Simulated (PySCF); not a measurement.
**How methods differ on the ionisation energy of Bk⁸²⁺**

Bk⁸²⁺ [Ne] 3s2 3p3 [3p1/2^2 3p3/2^1, M_J = 3/2] → Bk⁸³⁺ [Ne] 3s2 3p2 [3p1/2^2, M_J = 0], as a difference of total energies. Calculation: PySCF 2.14, in an even-tempered Gaussian basis (17 s from 35 bohr⁻², ratio 2.4; 15 p from 45 bohr⁻², ratio 2.4; 4 d from 150 bohr⁻², ratio 2.6; 4 f from 230 bohr⁻², ratio 2.6); the two-component X2C-1e Hamiltonian. Correlated levels: 1s2 frozen; the 50 highest virtual spinors dropped. "Screened" scales the spin-orbit matrix elements by Boettger's factors to mimic the two-electron term; Breit and QED terms are absent.

```tsv
method	ionisation energy (eV)
GHF (spin-free)	11941.5
GMP2 (spin-free)	11942.3
GHF (screened spin-orbit)	11553.7
GMP2 (screened spin-orbit)	11554.5
```

Breit and QED terms and the two-electron picture change are absent.

The spin-free rows relax to the high-spin LS determinant and lack the spin-orbit shift.

The labels give the starting determinants; with spin-orbit coupling the two ends relaxed to ⟨J²⟩ = 3.75, ⟨L²⟩ = 2.73, ⟨S²⟩ = 1.53 and ⟨J²⟩ = 0.00, ⟨L²⟩ = 1.39, ⟨S²⟩ = 1.39.

For comparison: 11550 ± 170 eV (theoretical estimate listed by NIST; NIST Atomic Spectra Database, ionization energies).
